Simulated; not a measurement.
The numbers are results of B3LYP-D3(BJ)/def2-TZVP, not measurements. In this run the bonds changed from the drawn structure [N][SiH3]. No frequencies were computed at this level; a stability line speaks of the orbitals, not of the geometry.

Input:
```yaml
crystal:
  periodic: [false, false, false]
  atoms:
    - { symbol: N, position_ang: [1.626523, 0.046648, 0.245355] }
    - { symbol: Si, position_ang: [-0.009839, -0.001351, -0.00027] }
    - { symbol: H, position_ang: [-0.493847, 1.260118, -0.594861] }
    - { symbol: H, position_ang: [-0.382417, -1.097752, -0.915153] }
    - { symbol: H, position_ang: [-0.740421, -0.207664, 1.264929] }
basis:
  gaussian: { orbitals: def2-tzvp }
hamiltonian:
  xc: b3lyp
  dispersion: d3bj
relax:
  max_steps: 150
```

Output:

```
Functional definition: B3LYP
548 factors; their error is unknown
mean field evaluation 1: about -9409.4693 eV, gradient 3.7e1 eV
mean field evaluation 2: about -9401.8362 eV, gradient 6.3e1 eV
mean field evaluation 4: about -9412.6406 eV, gradient 2.3e0 eV
mean field evaluation 8: about -9412.6776 eV, gradient 3.1e-2 eV
mean field evaluation 16: about -9412.6785 eV, gradient 2.5e-2 eV
mean field evaluation 32: about -9412.6785 eV, gradient 5.0e-6 eV
mean field evaluation 64: about -9412.6707 eV, gradient 3.4e-4 eV
mean field -9412.67851781 eV, -345.9095553868 hartree, gradient 5.0e-6 eV, S^2 0.000000; 2 other end points of the search recorded, 0 dependent functions left out
reference -9412.67872792 eV, -345.9095631084 hartree; 12, 12 occupied and 74, 74 virtual orbitals, 548 factors
relax step   1: F+E_penalty+E_count = -9412.79623423 eV  Δ(F+E_penalty+E_count) = +0.000e0 eV  max|allowed force component| = 2.671e0 eV/Å  Δτ_max = 0.0000 Å  (288 SCF iters, accepted)
these checks for a lower state are left out or cut short: starts, cluster_reference, orbital_swaps, neighbouring_geometries, increment
548 factors; their error is unknown
mean field -9412.90818377 eV, -345.9179954553 hartree, gradient 1.8e-5 eV, S^2 0.000000; 1 other end points of the search recorded, 0 dependent functions left out
reference -9412.90839643 eV, -345.9180032703 hartree; 12, 12 occupied and 74, 74 virtual orbitals, 548 factors
relax step   2: F+E_penalty+E_count = -9413.02542609 eV  Δ(F+E_penalty+E_count) = -2.292e-1 eV  max|allowed force component| = 1.086e0 eV/Å  Δτ_max = 0.0953 Å  (70 SCF iters, accepted)
these checks for a lower state are left out or cut short: starts, cluster_reference, orbital_swaps, neighbouring_geometries, increment
548 factors; their error is unknown
mean field -9413.08999374 eV, -345.9246768484 hartree, gradient 1.5e-5 eV, S^2 0.000000; 0 other end points of the search recorded, 0 dependent functions left out
reference -9413.09020781 eV, -345.9246847153 hartree; 12, 12 occupied and 74, 74 virtual orbitals, 548 factors
relax step   3: F+E_penalty+E_count = -9413.20666456 eV  Δ(F+E_penalty+E_count) = -1.812e-1 eV  max|allowed force component| = 1.671e0 eV/Å  Δτ_max = 0.1953 Å  (43 SCF iters, accepted)
these checks for a lower state are left out or cut short: starts, cluster_reference, orbital_swaps, neighbouring_geometries, increment
548 factors; their error is unknown
mean field evaluation 96: about -9413.3507 eV, gradient 2.6e-5 eV
mean field -9413.35067482 eV, -345.9342567012 hartree, gradient 2.6e-5 eV, S^2 0.000000; 0 other end points of the search recorded, 0 dependent functions left out
reference -9413.35089060 eV, -345.9342646311 hartree; 12, 12 occupied and 74, 74 virtual orbitals, 548 factors
relax step   4: F+E_penalty+E_count = -9413.46741715 eV  Δ(F+E_penalty+E_count) = -2.608e-1 eV  max|allowed force component| = 2.898e0 eV/Å  Δτ_max = 0.1944 Å  (38 SCF iters, accepted)
these checks for a lower state are left out or cut short: starts, cluster_reference, orbital_swaps, neighbouring_geometries, increment
548 factors; their error is unknown
mean field -9414.01135198 eV, -345.9585361393 hartree, gradient 2.5e-5 eV, S^2 0.000000; 0 other end points of the search recorded, 0 dependent functions left out
reference -9414.01156692 eV, -345.9585440381 hartree; 12, 12 occupied and 74, 74 virtual orbitals, 548 factors
relax step   5: F+E_penalty+E_count = -9414.12755828 eV  Δ(F+E_penalty+E_count) = -6.601e-1 eV  max|allowed force component| = 3.970e0 eV/Å  Δτ_max = 0.1951 Å  (35 SCF iters, accepted)
these checks for a lower state are left out or cut short: starts, cluster_reference, orbital_swaps, neighbouring_geometries, increment
548 factors; their error is unknown
mean field -9414.94835014 eV, -345.9929701865 hartree, gradient 8.1e-6 eV, S^2 0.000000; 0 other end points of the search recorded, 0 dependent functions left out
reference -9414.94855984 eV, -345.9929778928 hartree; 12, 12 occupied and 74, 74 virtual orbitals, 548 factors
relax step   6: F+E_penalty+E_count = -9415.06218734 eV  Δ(F+E_penalty+E_count) = -9.346e-1 eV  max|allowed force component| = 2.188e0 eV/Å  Δτ_max = 0.1986 Å  (34 SCF iters, accepted)
these checks for a lower state are left out or cut short: starts, cluster_reference, orbital_swaps, neighbouring_geometries, increment
548 factors; their error is unknown
mean field -9415.33953208 eV, -346.0073458577 hartree, gradient 1.3e-5 eV, S^2 0.000000; 0 other end points of the search recorded, 0 dependent functions left out
reference -9415.33973991 eV, -346.0073534953 hartree; 12, 12 occupied and 74, 74 virtual orbitals, 548 factors
relax step   7: F+E_penalty+E_count = -9415.46028153 eV  Δ(F+E_penalty+E_count) = -3.981e-1 eV  max|allowed force component| = 2.468e0 eV/Å  Δτ_max = 0.2000 Å  (32 SCF iters, accepted)
these checks for a lower state are left out or cut short: starts, cluster_reference, orbital_swaps, neighbouring_geometries, increment
548 factors; their error is unknown
mean field evaluation 128: about -9415.4306 eV, gradient 8.5e-6 eV
mean field -9415.43059076 eV, -346.0106922025 hartree, gradient 8.5e-6 eV, S^2 0.000000; 0 other end points of the search recorded, 0 dependent functions left out
reference -9415.43080316 eV, -346.0107000079 hartree; 12, 12 occupied and 74, 74 virtual orbitals, 548 factors
relax step   8: F+E_penalty+E_count = -9415.55623158 eV  Δ(F+E_penalty+E_count) = -9.595e-2 eV  max|allowed force component| = 2.764e0 eV/Å  Δτ_max = 0.1920 Å  (35 SCF iters, accepted)
these checks for a lower state are left out or cut short: starts, cluster_reference, orbital_swaps, neighbouring_geometries, increment
548 factors; their error is unknown
mean field -9415.94342844 eV, -346.0295386393 hartree, gradient 1.1e-5 eV, S^2 0.000000; 0 other end points of the search recorded, 0 dependent functions left out
reference -9415.94363990 eV, -346.0295464106 hartree; 12, 12 occupied and 74, 74 virtual orbitals, 548 factors
relax step   9: F+E_penalty+E_count = -9416.06854423 eV  Δ(F+E_penalty+E_count) = -5.123e-1 eV  max|allowed force component| = 1.719e0 eV/Å  Δτ_max = 0.2000 Å  (33 SCF iters, accepted)
these checks for a lower state are left out or cut short: starts, cluster_reference, orbital_swaps, neighbouring_geometries, increment
548 factors; their error is unknown
mean field -9416.26766910 eV, -346.0414542641 hartree, gradient 1.1e-5 eV, S^2 0.000000; 0 other end points of the search recorded, 0 dependent functions left out
reference -9416.26788360 eV, -346.0414621467 hartree; 12, 12 occupied and 74, 74 virtual orbitals, 548 factors
relax step  10: F+E_penalty+E_count = -9416.39178479 eV  Δ(F+E_penalty+E_count) = -3.232e-1 eV  max|allowed force component| = 1.315e0 eV/Å  Δτ_max = 0.1954 Å  (34 SCF iters, accepted)
these checks for a lower state are left out or cut short: starts, cluster_reference, orbital_swaps, neighbouring_geometries, increment
548 factors; their error is unknown
mean field -9416.54821869 eV, -346.0517642714 hartree, gradient 2.6e-5 eV, S^2 0.000000; 0 other end points of the search recorded, 0 dependent functions left out
reference -9416.54842908 eV, -346.0517720031 hartree; 12, 12 occupied and 74, 74 virtual orbitals, 548 factors
relax step  11: F+E_penalty+E_count = -9416.67217924 eV  Δ(F+E_penalty+E_count) = -2.804e-1 eV  max|allowed force component| = 1.047e0 eV/Å  Δτ_max = 0.1941 Å  (32 SCF iters, accepted)
these checks for a lower state are left out or cut short: starts, cluster_reference, orbital_swaps, neighbouring_geometries, increment
548 factors; their error is unknown
mean field evaluation 160: about -9416.6249 eV, gradient 1.2e-5 eV
mean field -9416.62488579 eV, -346.0545817353 hartree, gradient 1.2e-5 eV, S^2 0.000000; 0 other end points of the search recorded, 0 dependent functions left out
reference -9416.62509635 eV, -346.0545894732 hartree; 12, 12 occupied and 74, 74 virtual orbitals, 548 factors
relax step  12: F+E_penalty+E_count = -9416.74864452 eV  Δ(F+E_penalty+E_count) = -7.647e-2 eV  max|allowed force component| = 1.805e0 eV/Å  Δτ_max = 0.1944 Å  (33 SCF iters, accepted)
these checks for a lower state are left out or cut short: starts, cluster_reference, orbital_swaps, neighbouring_geometries, increment
548 factors; their error is unknown
mean field -9416.66087447 eV, -346.0559042948 hartree, gradient 2.2e-5 eV, S^2 0.000000; 0 other end points of the search recorded, 0 dependent functions left out
reference -9416.66108508 eV, -346.0559120345 hartree; 12, 12 occupied and 74, 74 virtual orbitals, 548 factors
relax step  13: F+E_penalty+E_count = -9416.78458022 eV  Δ(F+E_penalty+E_count) = -3.594e-2 eV  max|allowed force component| = 2.511e0 eV/Å  Δτ_max = 0.1955 Å  (34 SCF iters, accepted)
these checks for a lower state are left out or cut short: starts, cluster_reference, orbital_swaps, neighbouring_geometries, increment
548 factors; their error is unknown
mean field -9416.73084726 eV, -346.0584757473 hartree, gradient 2.2e-5 eV, S^2 0.000000; 0 other end points of the search recorded, 0 dependent functions left out
reference -9416.73105607 eV, -346.0584834211 hartree; 12, 12 occupied and 74, 74 virtual orbitals, 548 factors
relax step  14: F+E_penalty+E_count = -9416.85598396 eV  Δ(F+E_penalty+E_count) = -7.140e-2 eV  max|allowed force component| = 2.164e0 eV/Å  Δτ_max = 0.1802 Å  (28 SCF iters, accepted)
these checks for a lower state are left out or cut short: starts, cluster_reference, orbital_swaps, neighbouring_geometries, increment
548 factors; their error is unknown
mean field -9416.81985698 eV, -346.0617467942 hartree, gradient 1.3e-5 eV, S^2 0.000000; 0 other end points of the search recorded, 0 dependent functions left out
reference -9416.82006790 eV, -346.0617545455 hartree; 12, 12 occupied and 74, 74 virtual orbitals, 548 factors
relax step  15: F+E_penalty+E_count = -9416.94451343 eV  Δ(F+E_penalty+E_count) = -8.853e-2 eV  max|allowed force component| = 8.399e-1 eV/Å  Δτ_max = 0.0572 Å  (28 SCF iters, accepted)
these checks for a lower state are left out or cut short: starts, cluster_reference, orbital_swaps, neighbouring_geometries, increment
548 factors; their error is unknown
mean field -9416.82657858 eV, -346.0619938083 hartree, gradient 1.4e-5 eV, S^2 0.000000; 0 other end points of the search recorded, 0 dependent functions left out
reference -9416.82678829 eV, -346.0620015153 hartree; 12, 12 occupied and 74, 74 virtual orbitals, 548 factors
relax step  16: F+E_penalty+E_count = -9416.95165254 eV  Δ(F+E_penalty+E_count) = -7.139e-3 eV  max|allowed force component| = 3.730e-1 eV/Å  Δτ_max = 0.0406 Å  (28 SCF iters, accepted)
these checks for a lower state are left out or cut short: starts, cluster_reference, orbital_swaps, neighbouring_geometries, increment
548 factors; their error is unknown
mean field evaluation 192: about -9416.8076 eV, gradient 9.5e-3 eV
mean field -9416.83215532 eV, -346.0621987499 hartree, gradient 1.3e-5 eV, S^2 0.000000; 0 other end points of the search recorded, 0 dependent functions left out
reference -9416.83236579 eV, -346.0622064847 hartree; 12, 12 occupied and 74, 74 virtual orbitals, 548 factors
relax step  17: F+E_penalty+E_count = -9416.95706267 eV  Δ(F+E_penalty+E_count) = -5.410e-3 eV  max|allowed force component| = 2.770e-2 eV/Å  Δτ_max = 0.0293 Å  (29 SCF iters, accepted)
these checks for a lower state are left out or cut short: starts, cluster_reference, orbital_swaps, neighbouring_geometries, increment
548 factors; their error is unknown
mean field -9416.83221669 eV, -346.0622010054 hartree, gradient 1.3e-5 eV, S^2 0.000000; 0 other end points of the search recorded, 0 dependent functions left out
reference -9416.83242714 eV, -346.0622087392 hartree; 12, 12 occupied and 74, 74 virtual orbitals, 548 factors
relax step  18: F+E_penalty+E_count = -9416.95710894 eV  Δ(F+E_penalty+E_count) = -4.626e-5 eV  max|allowed force component| = 3.573e-3 eV/Å  Δτ_max = 0.0032 Å  (30 SCF iters, accepted)
548 factors; their error is unknown
mean field -9416.83221669 eV, -346.0622010054 hartree, gradient 3.8e-5 eV, S^2 0.000000; 1 other end points of the search recorded, 0 dependent functions left out
reference -9416.83242714 eV, -346.0622087392 hartree; 12, 12 occupied and 74, 74 virtual orbitals, 548 factors
Total energy: -9416.95731938 eV, -346.0667984445 hartree
Atom 0 at     0.738466     0.725207    -0.578023 Å, force    -0.003573    -0.000178    -0.001102 eV/Å
Atom 1 at    -0.245406    -0.363987     0.046502 Å, force     0.002986     0.001290     0.000095 eV/Å
Atom 2 at     0.992291     1.567554    -0.077341 Å, force     0.002060    -0.000306     0.000677 eV/Å
Atom 3 at    -0.558001    -1.556409    -0.757200 Å, force     0.000059     0.000092     0.001024 eV/Å
Atom 4 at    -0.927351    -0.372366     1.366062 Å, force    -0.001532    -0.000897    -0.000694 eV/Å
Dipole moment:    -0.290890    -0.159495     0.376231 e Å
```

Cost: very roughly 21 core-seconds.
